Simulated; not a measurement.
The numbers below are computed, except where a source is named.
Ionisation of neutral francium, [Rn] 7s1, to Fr+, [Rn], under several functionals. Scalar-relativistic Kohn-Sham, spin-polarised, spherical densities, finite nucleus; open shells are filled with parallel spins first (spin-orbit coupling, left out, can overturn this in heavy ions); a radial shooting solver on a logarithmic mesh with Libxc functionals.

\begin{tabular}{lrrrrrr}
functional & E(Fr) (hartree) & Exc (hartree) & IE (eV) & -e(HOMO) (eV) & <r> HOMO (bohr) & IE error (eV) \\ \hline
XLYP & -24250.7708 & -430.0740 & 4.159 & 2.255 & 5.434 & +0.086 \\
AM05 & -24236.4868 & -415.9118 & 4.089 & 2.363 & 5.422 & +0.017 \\
PBE & -24248.4050 & -427.7431 & 4.150 & 2.354 & 5.450 & +0.077 \\
LDA (Slater exchange, Perdew-Wang correlation) & -24235.9408 & -415.3549 & 4.296 & 2.495 & 5.334 & +0.224 \\
BP86 & -24250.9529 & -430.2775 & 4.235 & 2.507 & 5.357 & +0.162 \\
B86b exchange with PBE correlation & -24249.9871 & -429.3189 & 4.158 & 2.372 & 5.434 & +0.085 \\
RPBE & -24249.0437 & -428.3885 & 4.093 & 2.298 & 5.522 & +0.021 \\
exchange-only B88 & -24244.8389 & -424.1104 & 3.832 & 2.096 & 5.651 & -0.241 \\
\end{tabular}

NIST Atomic Spectra Database: 4.073 eV (measured). Closest: AM05. The Delta-SCF values span 0.46 eV, the total energies 15.01 hartree. The highest occupied level is 7s.

Cost: 16 timed runs behind this took 0.43 to 0.56 s of wall time each (median 0.47 s), on one thread of Intel Xeon Platinum 8259CL. The hosts were shared, so the times are rough.
